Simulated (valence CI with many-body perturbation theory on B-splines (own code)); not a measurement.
## Forbidden lines of Rg¹⁰⁵⁺

Level of theory: relativistic CI+MBPT: four valence electrons over a frozen Dirac-Fock core [He], radial functions for each j: 11 s, 11 p, 9 d, 7 f, 5 g, 2 h, 1 i, with the one-electron correlation potential Σ1, the two-electron term Σ2, the three-electron term Σ3, Breit, model QED; selected CI, second order for the rest (own B-spline code, finite nucleus).

No measured spectrum was set against this ion. As an estimate, large intervals hold to a few tenths of a per cent, small ones and those within an open d or f shell to about a per cent. Among the levels kept, up to 260 cm⁻¹ of a level comes from second order outside the variational space, and about a tenth of that is noise between levels of different J, which matters for small intervals. The start configuration was taken from a lighter ion of the sequence.

Lines 1 to 27 of 27 in falling wavelength, among levels below 2834.5 Ry, chosen from the decays that carry over 1 % of a level's rate. Wavelengths and rates use the calculated energies. Electric multipoles are in the length gauge, E1 and E2 with the static RPA response of the core. S is in atomic units (e²a₀⁴ for E2 and M2, e²a₀⁶ for E3), for M1 in squared Bohr magnetons. Weak lines are less certain than strong ones. Lines between different terms over intervals too small for the method are left out, as are lines whose strength nearly cancels. The highest levels of a list are the least certain.

Levels are named by their leading jj configuration (3d3/2^4 stands for four electrons in 3d with j = 3/2), which in mixed levels can hold well under half, so a name can repeat and another be missing. Letters in brackets count levels of one name in rising energy.

| λ vac (nm) | Upper | Lower | Type | A (s⁻¹) | S (a.u.) |
| --- | --- | --- | --- | --- | --- |
| 0.1164 | (2s 2p1/2 2p3/2^2) J=2 [a] | (2s 2p1/2^2 2p3/2) J=2 | M1 | 7.15e+12 | 2.09e+00 |
| 0.1163 | (2s^2 2p1/2 2p3/2) J=1 | (2s^2 2p1/2^2) J=0 | M1 | 6.17e+12 | 1.08e+00 |
| 0.1162 | (2s^2 2p1/2 2p3/2) J=2 | (2s^2 2p1/2^2) J=0 | E2 | 2.15e+11 | 2.03e-06 |
| 0.1149 | (2s^2 2p3/2^2) J=2 | (2s^2 2p1/2 2p3/2) J=2 | M1 | 4.74e+12 | 1.33e+00 |
| 0.1149 | (2s^2 2p3/2^2) J=2 | (2s^2 2p1/2 2p3/2) J=2 | E2 | 3.93e+11 | 3.51e-06 |
| 0.1148 | (2s^2 2p3/2^2) J=2 | (2s^2 2p1/2 2p3/2) J=1 | M1 | 4.70e+12 | 1.32e+00 |
| 0.1136 | (2s^2 2p3/2^2) J=0 | (2s^2 2p1/2 2p3/2) J=2 | E2 | 5.89e+11 | 9.96e-07 |
| 0.1135 | (2s^2 2p3/2^2) J=0 | (2s^2 2p1/2 2p3/2) J=1 | M1 | 9.67e+12 | 5.25e-01 |
| 0.1106 | (2s 2p1/2^2 2p3/2) J=2 | (2s^2 2p1/2^2) J=0 | M2 | 5.71e+10 | 4.22e-07 |
| 0.06520 | (2s 2p1/2^2 3p1/2) J=0 | (2s 2p1/2^2 2p3/2) J=1 | M1 | 4.72e+12 | 4.86e-02 |
| 0.06469 | (2s^2 2p1/2 3p1/2) J=1 | (2s^2 2p1/2 2p3/2) J=2 | E2 | 1.38e+13 | 4.18e-06 |
| 0.06469 | (2s^2 2p1/2 3p1/2) J=1 | (2s^2 2p1/2 2p3/2) J=2 | M1 | 4.02e+12 | 1.21e-01 |
| 0.06466 | (2s^2 2p1/2 3p1/2) J=1 | (2s^2 2p1/2 2p3/2) J=1 | E2 | 1.38e+13 | 4.17e-06 |
| 0.06466 | (2s^2 2p1/2 3p1/2) J=1 | (2s^2 2p1/2 2p3/2) J=1 | M1 | 8.09e+11 | 2.43e-02 |
| 0.06465 | (2s 2p1/2^2 3p1/2) J=0 | (2s 2p1/2^2 2p3/2) J=2 | E2 | 2.75e+13 | 2.78e-06 |
| 0.06429 | (2s^2 2p1/2 3p1/2) J=0 | (2s^2 2p1/2 2p3/2) J=2 | E2 | 2.75e+13 | 2.69e-06 |
| 0.06426 | (2s^2 2p1/2 3p1/2) J=0 | (2s^2 2p1/2 2p3/2) J=1 | M1 | 4.65e+12 | 4.57e-02 |
| 0.05588 | (2s 2p1/2^2 3p3/2) J=2 | (2s 2p1/2^2 2p3/2) J=1 | E2 | 5.03e+12 | 1.22e-06 |
| 0.05547 | (2s 2p1/2^2 3p3/2) J=2 | (2s 2p1/2^2 2p3/2) J=2 | E2 | 1.22e+13 | 2.85e-06 |
| 0.05543 | (2s^2 2p1/2 3p3/2) J=2 | (2s^2 2p1/2 2p3/2) J=2 | E2 | 1.22e+13 | 2.84e-06 |
| 0.05542 | (2s^2 2p1/2 3p3/2) J=1 | (2s^2 2p1/2 2p3/2) J=2 | E2 | 8.72e+12 | 1.22e-06 |
| 0.05541 | (2s^2 2p1/2 3p3/2) J=2 | (2s^2 2p1/2 2p3/2) J=1 | E2 | 5.26e+12 | 1.23e-06 |
| 0.05540 | (2s^2 2p1/2 3p3/2) J=1 | (2s^2 2p1/2 2p3/2) J=1 | E2 | 8.78e+12 | 1.23e-06 |
| 0.03752 | (2s^2 2p1/2 3p3/2) J=2 | (2s^2 2p1/2^2) J=0 | E2 | 1.75e+13 | 5.81e-07 |
| 0.03752 | (2s^2 2p1/2 3p3/2) J=1 | (2s^2 2p1/2^2) J=0 | M1 | 4.44e+12 | 2.61e-02 |
| 0.03682 | (2s 2p1/2^2 3d3/2) J=2 | (2s^2 2p1/2^2) J=0 | E2 | 1.49e+14 | 4.51e-06 |
| 0.03610 | (2s 2p1/2^2 3d5/2) J=2 | (2s^2 2p1/2^2) J=0 | E2 | 2.42e+14 | 6.64e-06 |

Timing: the calculation behind this took 2.5 min (wall time) on one thread of Intel Xeon Platinum 8488C (Sapphire Rapids). The host was shared, so the time is rough.
